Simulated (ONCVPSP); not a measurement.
## cobalt ONCV: all-electron and pseudo phase curves

```json
{
 "Element": "cobalt (Co)",
 "Generator": "ONCVPSP 4.0.1",
 "Type": "optimised norm-conserving Vanderbilt (ONCV)",
 "Functional": "PBE",
 "Relativity": "scalar-relativistic",
 "Frozen core": "[Ne]",
 "Valence charge": "17",
 "Reference configuration": "3s2 3p6 3d6 (charge +3)",
 "Partial waves": "3s: rc 0.80 bohr, ncon 3, nbas 6, qcut 7.7 1/bohr, 3 projectors, debl 0.6 Ha; 3p: rc 1.20 bohr, ncon 4, nbas 8, qcut 13.2 1/bohr, 3 projectors, debl 2.5 Ha; 3d: rc 1.75 bohr, ncon 4, nbas 9, qcut 9.9 1/bohr, 3 projectors, debl 0.9 Ha",
 "Local potential": "polynomial inside 0.60 bohr (lpopt 5, dvloc0 0 Ha)",
 "Core correction": "Teter function, fcfact 5, rcfact 1.1"
}
```

In the s channel the program set the typed energies aside and used -5.172, 0.250, 0.850 Ha. In the p channel the program set the typed energies aside and used -3.813, 0.250, 2.750 Ha. In the d channel the program set the typed energies aside and used -1.660, 0.250, 1.150 Ha.

The phase is arctan(r·R′/R) of the radial function R(r), unwrapped; energies in Ha, scanned from -7 to 5 Ha. A pole is an energy at which the radial function vanishes at the test radius. The pseudo phase is shifted by a multiple of π to meet the all-electron one at the reference energy, and phase errors are pseudo minus all-electron; the curves can meet again beyond the range given. Levels narrower than the energy grid can be missing from the lists of poles.

| channel | radius (bohr) | reference energy (Ha) | poles, all-electron | poles, pseudo | unbroken range about the reference energy with phases within 0.05 rad | phase error 1 Ha above the reference energy (rad) |
| --- | --- | --- | --- | --- | --- | --- |
| s | 0.81 | -5.17 | 2.51 | 2.51 | the whole range | +0.000 |
| p | 1.22 | -3.81 | -2.73 | -2.73 | the whole range | -0.000 |
| d | 1.78 | -1.66 | -1.43, 3.71 | -1.43, 3.71 | the whole range | +0.000 |

Phases in the d channel:

```csv
E (Ha),all-electron,pseudo
-6.96,1.375,1.375
-6.64,1.368,1.368
-6.32,1.361,1.361
-6.00,1.353,1.353
-5.68,1.343,1.343
-5.36,1.333,1.333
-5.04,1.320,1.320
-4.72,1.306,1.306
-4.40,1.289,1.289
-4.08,1.269,1.269
-3.76,1.243,1.243
-3.44,1.210,1.210
-3.12,1.163,1.163
-2.80,1.091,1.091
-2.48,0.958,0.958
-2.16,0.604,0.604
-1.84,-0.663,-0.663
-1.52,-1.476,-1.476
-1.20,-1.728,-1.728
-0.88,-1.886,-1.886
-0.56,-2.048,-2.048
-0.24,-2.276,-2.276
0.08,-2.661,-2.661
0.40,-3.259,-3.259
0.72,-3.811,-3.811
1.04,-4.136,-4.136
1.36,-4.319,-4.319
1.68,-4.432,-4.432
2.00,-4.508,-4.508
2.32,-4.564,-4.564
2.64,-4.608,-4.608
2.96,-4.644,-4.644
3.28,-4.675,-4.675
3.60,-4.704,-4.704
3.92,-4.730,-4.730
4.24,-4.757,-4.757
4.56,-4.784,-4.784
4.88,-4.814,-4.814
```

Cost: the ONCVPSP run behind this needed 4.8 s (wall time) on one thread (processor not recorded).
